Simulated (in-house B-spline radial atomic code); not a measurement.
Radial electron density of the seaborgium ion Sg⁶⁰⁺, [Kr] 4d10. Computed with a B-spline radial code for spherical atoms: Dirac-Hartree-Fock, average of configuration, Fermi nucleus of rms radius 5.96664 fm.

Columns: r (bohr), 4πr²n(r) (electrons per bohr), bar.

```
0.000189    6.207 #
0.000226    8.043 ##
0.000271    10.37 ##
0.000325    13.25 ###
0.000389    16.76 ###
0.000466    21.09 ####
0.000559    26.41 #####
 0.00067    32.81 #######
0.000803    40.49 ########
0.000962    49.58 ##########
 0.00115    60.09 ############
 0.00138    72.45 ###############
 0.00166    86.62 ##################
 0.00198    101.5 #####################
 0.00238      118 #########################
 0.00285    134.5 ############################
 0.00341    150.3 ###############################
 0.00409    164.4 ##################################
  0.0049      175 ####################################
 0.00587    180.9 ######################################
 0.00704    181.2 ######################################
 0.00844    176.1 #####################################
  0.0101    167.5 ###################################
  0.0121    158.7 #################################
  0.0145    154.4 ################################
  0.0174    158.7 #################################
  0.0209      173 ####################################
   0.025    192.5 ########################################
  0.0299    208.5 ###########################################
  0.0359    211.8 ############################################
   0.043    199.4 #########################################
  0.0515    181.4 ######################################
  0.0618    174.7 ####################################
   0.074      187 #######################################
  0.0887    202.9 ##########################################
   0.106    194.2 ########################################
   0.127    152.2 ################################
   0.153    104.6 ######################
   0.183    89.91 ###################
   0.219    99.62 #####################
   0.263    96.41 ####################
   0.315    65.49 ##############
   0.377    29.21 ######
   0.452    7.992 ##
   0.542    1.257 
   0.649   0.1064 
   0.778 0.004164 
   0.932 6.835e-05
```

On this grid the curve has 4 maxima, near 0.00704, 0.0359, 0.0887, 0.219 bohr.

The 4p3/2 radial function P(r) = rR(r), positive near the nucleus, with its small component Q(r) (sign convention: Q ≈ (P' + κP/r)/2c):

```csv
r (bohr),P,Q
0.000466,0.002962,-0.0005963
0.00067,0.005722,-0.001154
0.000962,0.01097,-0.002217
0.00138,0.02086,-0.004222
0.00198,0.03929,-0.007973
0.00285,0.07331,-0.01494
0.00409,0.1332,-0.02732
0.00587,0.2349,-0.04865
0.00844,0.3966,-0.08355
0.0121,0.6227,-0.1351
0.0174,0.8815,-0.2018
0.025,1.04,-0.2654
0.0359,0.8491,-0.2849
0.0515,0.08195,-0.2086
0.074,-1.028,-0.03041
0.106,-1.386,0.1377
0.153,0.03639,0.1373
0.219,1.975,-0.00706
0.315,2.027,-0.08018
0.452,0.7225,-0.03722
0.649,0.07715,-0.004424
```

Time and hardware: a run of the calculation behind this needed 0.42 s of wall time on one thread (processor not recorded).
